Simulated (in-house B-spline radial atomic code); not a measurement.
Orbital energies and mean radii along the 51-electron series, configuration 1s2 2s2 2p6 3s2 3p6 3d10 4s2 4p6 4d10 4f5/2(5). The effective charge is n√(-2ε), a non-relativistic measure. Computed with an all-electron radial atomic-structure program (B-spline basis): Dirac-Hartree-Fock, jj configuration that fills j = l - 1/2 first, finite nuclei.

```tsv
ion	Z	energy of 3d5/2 (Eh)	mean radius of 3d5/2 (bohr)	energy of 4d5/2 (Eh)	mean radius of 4d5/2 (bohr)	energy of 3d3/2 (Eh)	mean radius of 3d3/2 (bohr)	effective charge of 3d5/2
Ta22+	73	-88.771	0.18661	-30.542	0.486	-91.225	0.18278	39.973
W23+	74	-93.222	0.18335	-32.656	0.4745	-95.839	0.17946	40.963
Re24+	75	-97.787	0.1802	-34.835	0.46355	-100.57	0.17626	41.954
Os25+	76	-102.46	0.17716	-37.078	0.4531	-105.43	0.17316	42.946
Ir26+	77	-107.25	0.17421	-39.386	0.44311	-110.4	0.17015	43.938
Pt27+	78	-112.15	0.17136	-41.759	0.43356	-115.5	0.16724	44.93
Au28+	79	-117.16	0.1686	-44.196	0.42442	-120.72	0.16442	45.923
Hg29+	80	-122.29	0.16592	-46.697	0.41565	-126.05	0.16169	46.917
Tl30+	81	-127.52	0.16332	-49.262	0.40725	-131.51	0.15904	47.911
Pb31+	82	-132.87	0.1608	-51.891	0.39918	-137.09	0.15646	48.905
Bi32+	83	-138.33	0.15836	-54.585	0.39143	-142.79	0.15396	49.899
Po33+	84	-143.9	0.15599	-57.342	0.38397	-148.61	0.15154	50.893
At34+	85	-149.58	0.15369	-60.163	0.3768	-154.55	0.14918	51.888
```

Question: How does the screening of 3d5/2 change?

Answer: Z less the effective charge goes from 33.03 at Z = 73 to 33.11 at Z = 85; as the effective charge is taken from the energy by the non-relativistic formula, relativistic binding enters this too.

Cost: 13 timed runs behind this needed 0.48 to 0.84 s of wall time each (median 0.79 s), on one thread (processor not recorded).
